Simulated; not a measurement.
The cluster Ge₂C₄. Charge 0, multiplicity 1. Geometry r2SCAN-D4/def2-SVP.

```xyz
6

Ge    0.1108    0.3545    1.9331
Ge   -0.5586   -1.3661   -1.3025
C     0.5544    0.3030   -0.9786
C     0.0930    1.1591    0.0671
C     0.6898   -0.4942    0.2699
C    -0.8893    0.0436    0.0110
```

B3LYP takes the VWN-RPA correlation. Another isomer (singlet) lies 0.70 eV lower at PBE0-D4/def2-TZVP; other spin states weren't run for this one.

(1) Estimate the orbital energies around the gap (eV) with PBE-D4/def2-TZVP, r2SCAN-D4/def2-TZVP, B3LYP-D4/def2-TZVP, PBE0-D4/def2-TZVP, r2SCAN0-D4/def2-TZVP.

## Answers

(1) 
| orbital | PBE-D4/def2-TZVP | r2SCAN-D4/def2-TZVP | B3LYP-D4/def2-TZVP | PBE0-D4/def2-TZVP | r2SCAN0-D4/def2-TZVP |
| --- | --- | --- | --- | --- | --- |
| HOMO−5 | -8.74 | -9.10 | -9.72 | -9.95 | -10.20 |
| HOMO−4 | -7.95 | -8.26 | -8.76 | -9.03 | -9.25 |
| HOMO−3 | -7.62 | -7.95 | -8.54 | -8.81 | -9.03 |
| HOMO−2 | -6.84 | -7.10 | -7.62 | -7.90 | -8.08 |
| HOMO−1 | -6.79 | -7.09 | -7.55 | -7.80 | -8.01 |
| HOMO | -6.39 | -6.64 | -7.21 | -7.43 | -7.59 |
| LUMO | -2.96 | -2.93 | -2.41 | -2.24 | -2.23 |
| LUMO+1 | -2.18 | -2.08 | -1.56 | -1.38 | -1.33 |
| LUMO+2 | -2.07 | -1.92 | -1.40 | -1.20 | -1.13 |
| LUMO+3 | -1.53 | -1.33 | -0.95 | -0.72 | -0.60 |
| LUMO+4 | -0.35 | -0.02 | 0.38 | 0.64 | 0.84 |
| LUMO+5 | 0.03 | 0.38 | 0.76 | 1.03 | 1.24 |

Wall times with 6 atoms in the input: PBE-D4/def2-TZVP single point, 3.2 s; B3LYP-D4/def2-TZVP single point, 4.5 s; PBE0-D4/def2-TZVP single point, 4.7 s; r2SCAN-D4/def2-TZVP single point, 7 s; r2SCAN0-D4/def2-TZVP single point, 8.5 s. They ran on 4 threads of Arm Neoverse V2. The times give a sense of scale, and aren't a controlled comparison. The hosts were shared, and the program was a development build.
